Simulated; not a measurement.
Reactions of CH₆N₂OSi, SMILES `N[Si]1(O)CN1`.

Gas-phase electronic energies from the program, PBE0-D4/def2-TZVP geometries. CBS: MP2 limit from def2 TZ/QZ plus the TZ coupled-cluster correction, frozen cores. This one scheme is used for every species, atoms too. DFT in def2-TZVPP. No spin–orbit coupling; open shells (•) take unrestricted orbitals. Spin–orbit coupling would lower the free atoms: a little for C, O, Si. Bonds to Se are less sure, by a few kJ/mol each and by 10 to 20 or more in all where they break to atoms, as the def2 sets lack core-valence functions. Scalar relativity is left out up to krypton. One conformer a species, not always the lowest.

```tsv
reaction	B2PLYP (kcal/mol)	r2SCAN-D4 (kcal/mol)	CCSD(T)/CBS(def2) (kcal/mol)
`N[Si]1(O)CN1` → C• + 6 H• + 2 N• + O• + Si•	975.5	983.9	987.6
`N[Si]1(O)CN1` + H₂ → `O[SiH]1CN1` + NH₃	8.8	10.3	9.5
`N[Si]1(O)CN1` + BH₃ → `B[Si]1(O)CN1` + NH₃	19.6	17.3	19.2
`N[Si]1(O)CN1` → `C=N[SiH](N)O`	-15.4	-11.6	-14.0
`N[Si]1(O)CN1` + H₂ → `N[SiH]1CN1` + H₂O	19.7	21.1	19.4
`N[Si]1(O)CN1` + `[OH][AlH2]` → `O[Si]1([O][AlH2])CN1` + NH₃	-15.2	-15.2	-15.8
`N[Si]1(O)CN1` + HCl → `O[Si]1(Cl)CN1` + NH₃	-8.5	-9.4	-8.6
`N[Si]1(O)CN1` + H₂Se → `O[Si]1([SeH])CN1` + NH₃	0.8	-0.4	-0.4
```

Largest T1 diagnostic: 0.014, for `B[Si]1(O)CN1`.

Wall-clock times of runs on species here (2 to 12 atoms): PBE0-D4/def2-TZVPP single point (15 runs), 0.05 to 4.4 s each; CCSD(T)/def2-TZVPP single point (15 runs), 0.1 s to 4.5 min each. They ran on 2 to 4 threads of various AMD EPYC, Arm Neoverse and Intel Xeon processors (where recorded). Some hosts were shared with other jobs. The program was a development build.
